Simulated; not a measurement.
Species: H$_{5}$BO, charge 0, singlet. H5BO (SMILES B.O).
B3LYP-D3(BJ)/def2-TZVP minimum from the program:
```
B
H 1 1.1992
H 1 1.1992 2 116.33
H 1 1.2046 2 115.76 3 140.99
O 1 1.7289 2 101.21 4 110.40
H 5 0.9663 1 109.03 2 -178.44
H 5 0.9663 6 107.34 1 -117.97
```

Property: atomisation energy (electronic, to ground-state atoms), in kJ/mol. Radicals and triplets start from unrestricted determinants; spin-orbit coupling is neglected. CBS(X,Y): correlation extrapolated as X^-3, Hartree-Fock from the larger set (Q,5: extrapolated as (X+1)exp(-9√X)). A bracket is a step between two methods taken in the basis named. Functionals run without relativity, which enters their misses. 'core' is core correlation in cc-pwCVTZ, 'X2C' scalar relativity in cc-pVTZ-DK, both at CCSD(T). Where a partner has so few electrons that a lower coupled-cluster level is exact, that level stands in.

CCSD(T)/CBS(cc-pVQZ,cc-pV5Z) + [CCSDT(Q) - CCSD(T)]/cc-pVTZ + core + X2C gives 2212.6 kJ/mol.

What does PBE/def2-TZVPD give here, and how do the other levels compare?

PBE gives 2210.0 kJ/mol, 2.6 kJ/mol below it. Differences of the others: r2SCAN/def2-TZVPD -6.5; B3LYP/def2-TZVPD -9.3; PBE0/def2-TZVPD -32.1; CCSD(T)/CBS(cc-pVQZ,cc-pV5Z) + core + X2C -0.5 kJ/mol. Nearer than PBE: CCSD(T)/CBS(cc-pVQZ,cc-pV5Z) + core + X2C.
